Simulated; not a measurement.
## One step, several reactants

Four-centre ligand exchange: in every member these bonds form or tighten: H–N, O–Si; these break or loosen: H–O, N–Si. Only the spectator groups change.

Gas-phase electronic energies, without zero-point energy, by CCSD(T) at an estimated basis limit (MP2 extrapolated from triple and quadruple zeta, plus CCSD(T) − MP2 in triple zeta); the program, def2-TZVPP and QZVPP, frozen cores, on PBE0-D4/def2-TZVP structures. Extrapolation: Hartree–Fock as exp(−7.88 √X), correlation as X^−2.97. All energies, in kJ/mol, count from the separated reactants, without counterpoise correction; the start and end structures are the complexes reached by relaxing down from the saddle, and deeper ones may exist. Brackets give SMILES, or, where every atom is bracketed, only which atoms are joined. Steps whose reference was doubtful or whose search ended elsewhere are left out.

| reactants | products | start structure | saddle | end structure |
| --- | --- | --- | --- | --- |
| SiNH₅ ([NH2][SiH3]) + H₂O | SiH₄O ([OH][SiH3]) + NH₃ | -20.6 | 92.2 | -50.7 |
| SiNH₃Cl₂ ([NH2][SiH]([Cl])[Cl]) + H₂O | SiH₂Cl₂O ([OH][SiH]([Cl])[Cl]) + NH₃, still joined by a dative N–Si bond | -17.1 | ? | -63.7 |
| Si₂NH₇ ([NH2][SiH2][SiH3]) + H₂O | Si₂H₆O ([OH][SiH2][SiH3]) + NH₃ | -22.5 | 85.5 | -56.4 |
| CH₇NSi ([CH3][NH][SiH3]) + H₂O | SiH₄O ([OH][SiH3]) + CH₅N ([CH3][NH2]) | -23.0 | 79.9 | -60.7 |

**Question.** What is the height of the saddle for SiNH₃Cl₂ ([NH2][SiH]([Cl])[Cl]) + H₂O? (Judge from chemistry; the value comes from the calculation.)

**Answer.** The calculation gives: 80.8 kJ/mol relative to the separated reactants, between the members at 79.9 and 85.5; above its start structure the barrier is 80.8 − (-17.1) ≈ 97.9 kJ/mol.

This is the kind of ligand exchange by which a precursor binds to a hydroxyl group, or is hydrolysed, in atomic layer deposition of oxides.

No T1 diagnostic of these runs exceeds 0.013.

For scale, one of the runs: CCSD(T)/def2-TZVPP, 272 basis functions, launched by `dft run in.yaml --threads 8 --pin off --events-out ev --progress --plain --max-ram 19148MiB`. Time: 24 s of wall clock on 8 CPU threads of an Intel Xeon 6975P-C; the host was shared. Peak host memory: 7.6 GiB.
